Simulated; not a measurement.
Geometry optimisation, DFT PBE, scalar-relativistic, plane waves, PAW.

Input:

```yaml
accuracy: low
crystal:
  lattice:
    - [7.67918, 0.0, 0.0]
    - [0.0, 15.358359, 0.0]
    - [0.0, 0.0, 17.2555]
  atoms:
    - { symbol: H, position: [0.409392, 0.0, 0.0579525] }
    - { symbol: H, position: [0.090608, 0.0, 0.0579525] }
    - { symbol: H, position: [0.909392, 0.0, 0.0579525] }
    - { symbol: H, position: [0.590608, 0.0, 0.0579525] }
    - { symbol: H, position: [0.409392, 0.25, 0.0579525] }
    - { symbol: H, position: [0.090608, 0.25, 0.0579525] }
    - { symbol: H, position: [0.909392, 0.25, 0.0579525] }
    - { symbol: H, position: [0.590608, 0.25, 0.0579525] }
    - { symbol: H, position: [0.409392, 0.5, 0.0579525] }
    - { symbol: H, position: [0.090608, 0.5, 0.0579525] }
    - { symbol: H, position: [0.909392, 0.5, 0.0579525] }
    - { symbol: H, position: [0.590608, 0.5, 0.0579525] }
    - { symbol: H, position: [0.409392, 0.75, 0.0579525] }
    - { symbol: H, position: [0.090608, 0.75, 0.0579525] }
    - { symbol: H, position: [0.909392, 0.75, 0.0579525] }
    - { symbol: H, position: [0.590608, 0.75, 0.0579525] }
    - { symbol: Si, position: [0.25, 0.0, 0.1081105] }
    - { symbol: Si, position: [0.75, 0.0, 0.1081105] }
    - { symbol: Si, position: [0.25, 0.25, 0.1081105] }
    - { symbol: Si, position: [0.75, 0.25, 0.1081105] }
    - { symbol: Si, position: [0.25, 0.5, 0.1081105] }
    - { symbol: Si, position: [0.75, 0.5, 0.1081105] }
    - { symbol: Si, position: [0.25, 0.75, 0.1081105] }
    - { symbol: Si, position: [0.75, 0.75, 0.1081105] }
    - { symbol: Si, position: [0.25, 0.125, 0.186781] }
    - { symbol: Si, position: [0.75, 0.125, 0.186781] }
    - { symbol: Si, position: [0.25, 0.375, 0.186781] }
    - { symbol: Si, position: [0.75, 0.375, 0.186781] }
    - { symbol: Si, position: [0.25, 0.625, 0.186781] }
    - { symbol: Si, position: [0.75, 0.625, 0.186781] }
    - { symbol: Si, position: [0.25, 0.875, 0.186781] }
    - { symbol: Si, position: [0.75, 0.875, 0.186781] }
    - { symbol: Si, position: [0.0, 0.125, 0.2654516] }
    - { symbol: Si, position: [0.5, 0.125, 0.2654516] }
    - { symbol: Si, position: [0.0, 0.375, 0.2654516] }
    - { symbol: Si, position: [0.5, 0.375, 0.2654516] }
    - { symbol: Si, position: [0.0, 0.625, 0.2654516] }
    - { symbol: Si, position: [0.5, 0.625, 0.2654516] }
    - { symbol: Si, position: [0.0, 0.875, 0.2654516] }
    - { symbol: Si, position: [0.5, 0.875, 0.2654516] }
    - { symbol: Si, position: [0.0, 0.0, 0.3441222] }
    - { symbol: Si, position: [0.5, 0.0, 0.3441222] }
    - { symbol: Si, position: [0.0, 0.25, 0.3441222] }
    - { symbol: Si, position: [0.5, 0.25, 0.3441222] }
    - { symbol: Si, position: [0.0, 0.5, 0.3441222] }
    - { symbol: Si, position: [0.5, 0.5, 0.3441222] }
    - { symbol: Si, position: [0.0, 0.75, 0.3441222] }
    - { symbol: Si, position: [0.5, 0.75, 0.3441222] }
    - { symbol: Si, position: [0.25, 0.0484534, 0.4204746] }
    - { symbol: Si, position: [0.75, 0.0484534, 0.4204746] }
    - { symbol: Si, position: [0.25, 0.2015466, 0.3996117] }
    - { symbol: Si, position: [0.75, 0.2015466, 0.3996117] }
    - { symbol: Si, position: [0.25, 0.5484534, 0.4204746] }
    - { symbol: Si, position: [0.75, 0.5484534, 0.4204746] }
    - { symbol: Si, position: [0.25, 0.7015466, 0.3996117] }
    - { symbol: Si, position: [0.75, 0.7015466, 0.3996117] }
    - { symbol: Ga, position: [0.5012808, 0.3662611, 0.4355423], spin: 1.0 }
magnetization:
  spin_polarized: true
basis:
  ecutwfc: 420.0
kpoints:
  mp_grid: { grid: [1, 1, 1] }
hamiltonian:
  xc: pbe
  pseudopotentials: { kind: paw, paw: { folder: soft_1 } }
scf:
  occupations: { method: fermi_dirac, width: 0.02 }
  lower_state_search: "off"
relax:
  f_tol: 0.08
  max_steps: 25
  adjacent_minimum: "off"
  constraints:
    - { sites: [0, 1, 2, 3, 4, 5, 6, 7, 8, 9, 10, 11, 12, 13, 14, 15, 16, 17, 18, 19, 20, 21, 22, 23] }
output:
  write_density: true
  write_potential: true
  elf: true
  volumetric_format: npy
```

Command:

```bash
$ dft run input.yaml --threads 4 --pin off --max-ram 10240MiB --backend cpu --events-out ev --progress --plain --runs-dir out
```

Question: Where does it end, and by what steps?

Answer: The run converged. The force dipped under the threshold on the way, but the program's further checks kept it going. Limits of this set-up: coarse k mesh, thin slab, slab without dipole correction, a typed lattice constant that wasn't relaxed here, low accuracy level. After 18 steps the energy has fallen by 2.580 eV; Ga57 moved furthest, 0.95 Å. Parted: Si46–Ga57 (2.59 → 3.34 Å). Joined: Si52–Ga57 (3.23 → 2.59 Å).

| step | energy less start (eV) | largest force component (eV/Å) | accepted |
| --- | --- | --- | --- |
| 0 | 0.0000 | 1.479 | yes |
| 1 | -1.3061 | 0.751 | yes |
| 2 | -1.7092 | 0.322 | yes |
| 3 | -1.8273 | 0.285 | yes |
| 4 | -1.8796 | 0.131 | yes |
| 5 | -1.8924 | 0.220 | yes |
| 6 | -1.9866 | 0.440 | yes |
| 7 | -2.2157 | 0.632 | yes |
| 8 | -2.3972 | 0.352 | yes |
| 9 | -2.4488 | 0.334 | yes |
| 10 | -2.4812 | 0.076 | yes |
| 11 | -2.4812 | 0.076 | yes |
| 12 | -2.4915 | 0.084 | yes |
| 13 | -2.5173 | 0.127 | yes |
| 14 | -2.5470 | 0.106 | yes |
| 15 | -2.5709 | 0.111 | yes |
| 16 | -2.5770 | 0.069 | yes |
| 17 | -2.5770 | 0.069 | yes |
| 18 | -2.5803 | 0.053 | yes |

```xyz
57
Lattice="7.6792 0.0000 0.0000 0.0000 15.3584 0.0000 0.0000 0.0000 17.2555" Properties=species:S:1:pos:R:3
H 3.144 0.000 1.000
H 0.696 0.000 1.000
H 6.983 0.000 1.000
H 4.535 0.000 1.000
H 3.144 3.840 1.000
H 0.696 3.840 1.000
H 6.983 3.840 1.000
H 4.535 3.840 1.000
H 3.144 7.679 1.000
H 0.696 7.679 1.000
H 6.983 7.679 1.000
H 4.535 7.679 1.000
H 3.144 11.519 1.000
H 0.696 11.519 1.000
H 6.983 11.519 1.000
H 4.535 11.519 1.000
Si 1.920 0.000 1.866
Si 5.759 0.000 1.866
Si 1.920 3.840 1.866
Si 5.759 3.840 1.866
Si 1.920 7.679 1.866
Si 5.759 7.679 1.866
Si 1.920 11.519 1.866
Si 5.759 11.519 1.866
Si 1.991 1.915 3.182
Si 5.836 1.920 3.158
Si 1.895 5.746 3.226
Si 5.751 5.746 3.226
Si 1.907 9.611 3.185
Si 5.765 9.606 3.195
Si 1.906 13.432 3.249
Si 5.753 13.445 3.255
Si 0.060 1.916 4.447
Si 3.937 1.859 4.438
Si -0.014 5.716 4.587
Si 3.815 5.720 4.552
Si 0.000 9.595 4.470
Si 3.834 9.609 4.411
Si -0.015 13.456 4.626
Si 3.830 13.467 4.609
Si 0.073 0.094 5.914
Si 3.679 0.065 5.944
Si -0.107 3.765 5.896
Si 3.864 3.743 5.823
Si -0.027 7.687 5.848
Si 3.836 7.708 5.792
Si -0.025 11.470 5.924
Si 3.850 11.463 5.856
Si 1.875 0.663 7.342
Si 5.707 0.928 6.485
Si 1.876 2.832 6.466
Si 5.729 3.181 7.237
Si 1.923 8.194 6.957
Si 5.726 8.105 7.093
Si 1.917 10.351 6.266
Si 5.744 10.270 6.299
Ga 4.600 5.372 8.048
```

Whether the end is a true minimum wasn't checked by a vibrational analysis.

Run time: 7.3 min on 4 threads of Arm Neoverse V2 (shared host), peak memory 2.3 GiB.
